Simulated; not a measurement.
The gradient vanishes at this geometry of SiGeF4 (point group C2v).

```xyz
6

Si     0.0000     0.0000    -1.1164
Ge     0.0000     0.0000     1.0290
F      1.3195     0.0000    -2.0129
F     -1.3195     0.0000    -2.0129
F      1.4002     0.0000     2.0566
F     -1.4002     0.0000     2.0566
```
Charge 0, spin multiplicity 1.

### Question
Is this stationary point a minimum or a saddle point for PBE-D3(BJ)/def2-TZVP, restricted? Give the evidence from the Hessian.

### Answer
First-order saddle, 391i cm⁻¹. Modes (cm⁻¹): 391i, 84, 106, 165, 189, 201, 247, 445, 696, 710, 894, 956. The lowest imaginary mode moves mainly Si1. Stepping along it and relaxing lowers the energy by 52.5 kcal/mol: the network is kept, and the end is three-dimensional, 5 bonds (4 F with 1 neighbour, 1 Ge with 3 neighbours, 1 Si with 3 neighbours), SMILES F[Si](F)=[Ge]([F])[F] (that point against this one: Ge–Si 2.71 against 2.15 Å; sorted bond angles differing by up to 23°; F–Ge–Si–F torsions 72/176° against 0/180°), and the point group is then Cs (minimum). The finite-difference Hessian keeps the D3 coordination weights fixed. Another start of this set ends 23.8 kcal/mol lower than the final point ([F][Ge][Si](F)(F)F; Cs).
